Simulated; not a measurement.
CH7NOSi2 can be A, `N[C@H]1O[Si@@H]1[SiH3]`, or B, `C=N[SiH2][SiH2]O`.

Computed with an electronic-structure code on PBE0-D4/def2-TZVP structures; ΔE is electronic, products minus reactants. CCSD(T)/CBS is the MP2 limit (def2-TZVPP, def2-QZVPP) plus CCSD(T) − MP2 in def2-TZVPP, frozen cores. DFT in def2-TZVPP. B3LYP here is the variant with VWN-RPA as its local correlation; programs differ in this. Each species was taken in one conformer, which may not be the lowest.

Q: Which isomer does CCSD(T)/CBS put lower? Give the gap. (Best estimate.)

A: the program gave: B, by 139.9 kJ/mol.

Q: Give E(B) − E(A) in kJ/mol with BLYP-D4, CCSD(T)/def2-TZVPP, MP2/def2-TZVPP, B3LYP-D4, B2PLYP, PBE0-D4, r2SCAN-D4. (An estimate is asked.)

A: The calculation gave: BLYP-D4 -139.5, CCSD(T)/def2-TZVPP -140.8, MP2/def2-TZVPP -138.5, B3LYP-D4 -142.9, B2PLYP -141.8, PBE0-D4 -118.6, r2SCAN-D4 -122.8. None reverses the order clearly.

Q: Does the order hold for the free energy at 298.15 K (harmonic terms from PBE0-D4)? (Estimate.)

A: The calculation gave: Yes: G(B) − G(A) = -148.1 kJ/mol, for one conformer each. Modes under 60 cm⁻¹, often nearly free rotors, make the harmonic entropy too high.

Largest T1 diagnostic: 0.015.

From BLYP to BHLYP (50 % exact exchange), in def2-TZVPP and without D4, E(B) − E(A) moves by −14.7 kJ/mol. Leaving LDA and LC-ωPBE aside and taking each functional with its dispersion term where it has one, the values, not all of them listed here, spread over 42.4 kJ/mol, from BHLYP-D4 to PBE-D4. LDA lies +18.3 kJ/mol from PBE without D4.

Wall-clock times of runs on species here (12 atoms): BLYP-D4/def2-TZVPP single point (2 runs), 2.3 to 2.4 s each; PBE0-D4/def2-TZVPP single point (2 runs), 3.6 to 3.8 s each; MP2/def2-QZVPP single point (2 runs), 27 to 29 s each; CCSD(T)/def2-TZVPP single point (2 runs), 3.3 to 3.5 min each. They ran on 4 threads of Arm Neoverse V1. The hosts were shared, so the times are rough. The program was a development build.
